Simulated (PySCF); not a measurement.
This PySCF input asks for the NMR shieldings of `C[C@@H]1C[C@H](Cl)COC[SiH2]1`, C6H13ClOSi; the geometry comes from GFN2-xTB.

```python
import basis_set_exchange as bse
import numpy as np
from pyscf import gto, dft
from pyscf.prop import nmr

atoms = """
C    -2.224973   -1.301067   -0.413493
C    -0.928281   -0.495723   -0.492653
C     0.226110   -1.337652    0.068385
C     1.603509   -0.840035   -0.346020
Cl    2.813545   -2.034817    0.222927
C     2.013642    0.531469    0.202487
O     1.472730    1.579672   -0.561359
C     0.386424    2.274356    0.032593
Si   -1.130960    1.167365    0.420970
H    -3.050402   -0.739467   -0.843015
H    -2.132235   -2.241172   -0.955077
H    -2.471699   -1.528466    0.621132
H    -0.716872   -0.305718   -1.550896
H     0.124009   -2.363775   -0.298426
H     0.169729   -1.377368    1.159550
H     1.691367   -0.814366   -1.436160
H     3.104297    0.621489    0.127416
H     1.733961    0.617783    1.258494
H     0.126961    3.038790   -0.700856
H     0.736673    2.801137    0.930417
H    -1.209478    0.913620    1.867541
H    -2.348466    1.853330   -0.019612
"""
names = dict.fromkeys(["C", "Cl", "O", "Si", "H"], "pcSseg-1")
basis = {el: gto.basis.parse(bse.get_basis(n, elements=[el], fmt="nwchem")) for el, n in names.items()}
mol = gto.M(atom=atoms, basis=basis, charge=0, verbose=0)
mf = dft.RKS(mol, xc="PBE0")
mf.grids.level = 2
mf.grids.alignment = dft.numint.BLKSIZE   # the property module wants whole blocks of grid points
mf.conv_tol = 1e-9
mf.kernel()

calc = nmr.RKS(mf)   # GIAO
C = mf.mo_coeff
Co = C[:, mf.mo_occ > 0]
resp = mf.gen_response(singlet=True, hermi=2)
def vind(x):   # induced exchange potential for any number of trial vectors
    d = np.einsum("pi,xij,qj->xpq", C, 2 * x.reshape(-1, C.shape[1], Co.shape[1]), Co, optimize=True)
    return np.einsum("xpq,pi,qj->xij", resp(d - d.transpose(0, 2, 1)), C, Co, optimize=True).ravel()
mo1, _ = nmr.rhf.solve_mo1(calc, with_cphf=vind)
sigma = calc.kernel(mo1)
for i, s in enumerate(sigma):   # ppm
    print("%2d %-2s %9.2f" % (i, mol.atom_pure_symbol(i), np.trace(s) / 3))
```

Task: What does it print?

Result: 
```
 0 C     166.07
 1 C     168.58
 2 C     135.43
 3 C     122.11
 4 Cl    787.93
 5 C     103.79
 6 O     309.00
 7 C     126.34
 8 Si    377.10
 9 H      30.43
10 H      30.40
11 H      30.68
12 H      30.60
13 H      29.53
14 H      30.05
15 H      27.97
16 H      27.36
17 H      28.68
18 H      27.82
19 H      28.04
20 H      27.69
21 H      27.63
```

These numbers come from an equivalent density-fitted implementation of the same equations, which agrees with the script to about 0.01 ppm for H and up to a few tenths of a ppm for heavy atoms, so last digits may differ.

Task: Turn these shieldings into chemical shifts. Scale: ¹³C (σref 186.93), ²⁹Si (σref 349.16), ¹H (σref 31.72) vs TMS; ³⁵Cl (σref 949.78) vs HCl; H2O for ¹⁷O (σref 336.08) (reference shieldings calculated alike).

Result: Averaging equivalent atoms: C 5: 83.1; C 3: 64.8; C 7: 60.6; C 2: 51.5; C 0: 20.9; C 1: 18.3; Cl 4: 162; O 6: 27.1; Si 8: -27.9; H 16: 4.36; H 21: 4.09; H 20: 4.03; H 18: 3.90; H 15: 3.75; H 19: 3.68; H 17: 3.04; H 13: 2.19; H 14: 1.67; H 9/10/11: 1.21; H 12: 1.12 ppm. Experimental scales use liquid or dissolved standards, which lie at an offset from isolated H2O (liquid H2O: subtract about 36 ppm).

Size and cost of the density-fitted run: 232 basis functions, 80 s wall time on 1 thread of an Arm Neoverse V1, shared host; peak memory 1.1 GiB.
